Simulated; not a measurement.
Consider the formal exchange of groups at the Se–C bond: `C=CC(=[Se])[SeH]` + `[OH][GaH2]` → `[OH][GaH][SeH]` + `C=CC=[Se]`.

Isolated molecules relaxed with PBE0-D4/def2-TZVP; ΔE leaves out vibrations. CCSD(T)/CBS adds triple-zeta CCSD(T) − MP2 to the extrapolated MP2 energy (def2 sets, frozen cores). Functionals use def2-TZVPP. For Ga, Se outer-core shells are correlated without core-valence functions, which leaves a few kJ/mol of doubt a bond. Scalar relativity is left out up to krypton. One conformer a species, not always the lowest.

`C=CC(=[Se])[SeH]`:

Z-matrix (Å, degrees):
```
C
C 1 1.332
H 1 1.085 2 120.6
H 1 1.083 2 120.8 3 180.0
C 2 1.458 1 123.9 3 -0.0
H 2 1.086 1 119.2 3 180.0
Se 5 1.875 2 116.8 1 -180.0
Se 5 1.781 2 126.1 1 -0.0
H 7 1.477 5 97.5 2 0.0
```

`[OH][GaH2]`:

Cartesian coordinates in Å:
```
O -0.229 -1.119 0.568
Ga -0.030 0.547 -0.050
H 0.186 -1.791 0.024
H 0.779 0.732 -1.377
H -0.706 1.631 0.837
```

`[OH][GaH][SeH]`:

Cartesian coordinates in Å:
```
O -0.092 1.588 0.065
Ga 0.344 -0.005 0.735
Se -0.091 -1.925 -0.508
H -0.495 1.562 -0.805
H 1.004 -0.054 2.137
H -0.670 -1.167 -1.625
```

`C=CC=[Se]`:

Cartesian coordinates in Å:
```
C -0.896 0.763 -0.433
C -0.369 -0.169 0.367
C 0.986 -0.668 0.283
Se 2.251 -0.195 -0.854
H -0.305 1.213 -1.223
H -1.922 1.089 -0.311
H -0.984 -0.604 1.150
H 1.238 -1.428 1.020
```

Task: Is it downhill or uphill in electronic energy at CCSD(T)/CBS, and by how much? (An estimate is asked.)

Result: The calculation gave: Downhill: ΔE = -30.7 kcal/mol.

Task: What do these levels give: revPBE-D4, CCSD/def2-SVP, CCSD(T)/def2-SVP, MP2/def2-TZVPP, CCSD/def2-TZVPP, HF/def2-QZVPP? (Estimate.)

Result: Computed: revPBE-D4 -25.4, CCSD/def2-SVP -33.2, CCSD(T)/def2-SVP -32.1, MP2/def2-TZVPP -28.2, CCSD/def2-TZVPP -31.6, HF/def2-QZVPP -36.2 kcal/mol.

Largest T1 diagnostic among the species: 0.018.

In def2-TZVPP, CCSD(T) changes the Hartree–Fock value by +6.2 kcal/mol (the triples alone add +1.3 kcal/mol) and MP2 changes it by +8.4 kcal/mol. Leaving LDA and LC-ωPBE aside and taking each functional with its dispersion term where it has one, the values, not all of them listed here, spread over 6.2 kcal/mol, from BHLYP-D4 to revPBE-D4. LDA lies +2.4 kcal/mol from PBE without D4. From BLYP to BHLYP (50 % exact exchange), in def2-TZVPP and without D4, ΔE moves by −4.1 kcal/mol.

Wall-clock times of runs on species here (5 to 9 atoms): revPBE-D4/def2-TZVPP single point (4 runs), 1 to 2.5 s each; PBE0-D4/def2-TZVPP single point (4 runs), 1.9 to 4.6 s each; BHLYP-D4/def2-TZVPP single point (4 runs), 1.6 to 5.5 s each; CCSD(T)/def2-SVP single point (4 runs), 1.7 to 17 s each; MP2/def2-QZVPP single point (3 runs), 15 to 48 s each; PBE0-D4/def2-TZVP vibrational analysis (4 runs), 75 s to 3.8 min each. They ran on 2 to 4 threads of various Arm Neoverse and Intel Xeon processors (where recorded). Some hosts were shared, so the times are rough. The program was a development build.
